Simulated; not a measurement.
# Worked example: the interaction energy

The pair of HCN (SMILES C#N, atoms 1–3) and SiNH5 (SMILES [SiH3]N, atoms 4–10), both closed shells, in one local arrangement (a lower one may exist), relaxed at PBE0-D4/def2-TZVP:

```
atom    x (Å)    y (Å)    z (Å)
  C1   0.1938   0.0389  -2.5444
  N2   0.1901  -1.0194  -2.1067
  H3   0.1966   1.0286  -2.9485
 Si4   0.1033   0.6118   1.1360
  N5  -0.2244  -1.0707   1.1066
  H6  -0.0848   1.0885   2.5312
  H7   1.5050   0.8484   0.6998
  H8  -0.7579   1.4685   0.2585
  H9  -0.1176  -1.5663   0.2335
 H10  -1.0043  -1.4285   1.6338
```

Both fragments are computed in the basis of the whole pair.

Program: an electronic-structure code. Basis: def2-TZVPPD and def2-QZVPPD. Cores are frozen in the correlated methods.

Energies in eV:

| quantity | pair | first fragment | second fragment |
| --- | --- | --- | --- |
| Hartree–Fock, triple zeta (X = 3) | -11953.00802 | -2528.28477 | -9424.68828 |
| Hartree–Fock, quadruple zeta (X = 4) | -11953.43247 | -2528.38430 | -9425.01252 |
| MP2 correlation, X = 3 | -19.09976 | -9.36321 | -9.63984 |
| MP2 correlation, X = 4 | -20.33394 | -9.94591 | -10.28383 |
| CCSD(T) correlation, X = 3 | -20.87489 | -9.96948 | -10.81903 |

**Question.** Work out the interaction energy at the basis limit: extrapolate Hartree–Fock as E(X) = E∞ + A exp(−7.88 √X) and the MP2 correlation as E(X) = E∞ + B X^−2.97 (the exponents that Neese and Valeev fitted for def2-TZVPP and QZVPP, reused here for the diffuse sets), then add CCSD(T) − MP2 in triple zeta.

**Answer.** Each step is linear, so take the differences first (pair − first fragment − second fragment): Hartree–Fock -0.03497 (X = 3) and -0.03565 (X = 4); MP2 correlation -0.09671 and -0.10420; CCSD(T) correlation -0.08638.
Two points give E∞ = E(4) + w [E(4) − E(3)], with w = 1/(exp(7.88 (2 − √3)) − 1) = 0.1377 for Hartree–Fock and w = 1/((4/3)^2.97 − 1) = 0.7407 for the correlation.
Hartree–Fock: -0.03565 + 0.1377 × (-0.00068) = -0.0357 eV.
MP2 correlation: -0.10420 + 0.7407 × (-0.00749) = -0.1097 eV.
CCSD(T) − MP2: -0.08638 − (-0.09671) = 0.0103 eV.
Sum: -0.0357 + (-0.1097) + 0.0103 = -0.1351 eV, or -3.12 kcal/mol. Plain CCSD(T) in triple zeta gives -0.1213 eV, so the larger basis shifts the result by -0.0138 eV.

No T1 diagnostic of these runs exceeds 0.015.

For scale, one of the runs: CCSD(T)/def2-TZVPPD, 261 basis functions, launched by `dft run in.yaml --threads 4 --pin off --events-out ev --progress --plain --max-ram 9574MiB`. The run took 93 s on 4 CPU threads of an Arm Neoverse V1 (shared host), with 6.1 GiB of host memory at its peak.
